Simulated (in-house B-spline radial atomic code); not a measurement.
Configurations of Es⁷⁺, with energies counted from [Rn] (5f5/2)6. Level of theory: Dirac-Hartree-Fock, average of each configuration as written, Fermi nucleus of rms radius 5.85048 fm; calculated with a radial B-spline atomic code at the basis-set limit. Energies include first-order Breit, QED and recoil terms.

Occupations are held fixed; configurations that lie above the ionisation limit could autoionise.

```tsv
configuration	E - E(ref) (eV)	highest orbital	its <r> (bohr)
[Xe] 4f14 5d10 (5f5/2)4 (5f7/2)3 6s2 (6p1/2)2 (6p3/2)3	14.767	5f7/2	0.9811
[Rn] (5f5/2)3 (5f7/2)2 10s1	102.93	10s1/2	8.094
[Rn] (5f7/2)5 (7g7/2)1	109.59	7g7/2	7.179
[Xe] 4f14 5d10 (5f7/2)6 6s2 (6p1/2)2 (6p3/2)3 (9d5/2)1	110.09	9d5/2	7.575
[Xe] 4f14 (5d3/2)4 (5d5/2)5 (5f5/2)2 (5f7/2)4 6s2 6p6 7s1	190.59	7s1/2	2.342
```

Task: Order these further configurations by energy, lowest first.
A. [Rn] (5f5/2)5 (7p1/2)1
B. [Xe] 4f14 (5d3/2)3 (5d5/2)6 (5f5/2)6 6s2 6p6 (8g7/2)1
C. [Rn] (5f5/2)4 (5f7/2)2
D. [Xe] 4f14 (5d3/2)4 (5d5/2)5 (5f7/2)6 6s2 6p6 (8p1/2)1
E. [Rn] (5f7/2)6

Result: C (7.7822 eV), E (14.64 eV), A (52.795 eV), D (228.83 eV), B (253.7 eV).

Task: How far above the reference does [Xe] 4f14 5d10 (5f5/2)3 (5f7/2)3 6s2 (6p1/2)2 (6p3/2)3 (10g9/2)1 lie?

Result: 117.15 eV; its least bound orbital is 10g9/2 with <r> = 16.38 bohr.

Timing: 12 timed runs behind this needed 1.5 to 2.1 s of wall time each (median 1.7 s), on one thread (processor not recorded).
